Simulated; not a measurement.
The numbers below are computed, except where a source is named.
The curium ion Cm4+, 92 electrons, occupied as [Rn] 5f6 (the NIST ground configuration). Code: a radial shooting solver on a logarithmic mesh with Libxc functionals. Model: Dirac Kohn-Sham, PBEsol, spin-unpolarised, spherical densities, point nucleus; open shells fill j = l - 1/2 first.

Spin-orbit splittings of the eigenvalues, e(l+1/2) - e(l-1/2), with zeta = 2 splitting/(2l+1) and mean radii in bohr:

shell  occ.  splitting (eV)  zeta (eV)  <r> j=l-1/2  <r> j=l+1/2
2p        6            4742       3161      0.04254      0.05334
3p        6            1105      736.6       0.1292       0.1486
3d       10           218.4      87.35       0.1278       0.1334
4p        6           294.4      196.3       0.2962       0.3338
4d       10           53.27      21.31       0.3288       0.3398
4f       14           14.39      4.110       0.3250       0.3304
5p        6           73.57      49.05       0.6347       0.7143
5d       10               ?          ?       0.7879       0.8152
5f        6           1.519     0.4341        1.141        1.167
6p        6           13.08      8.719        1.457        1.664

Estimate the 5d splitting.

Answer. 11.01 eV (zeta = 4.404 eV).

Timing: the calculation behind this took 0.23 s on one thread (processor not recorded).
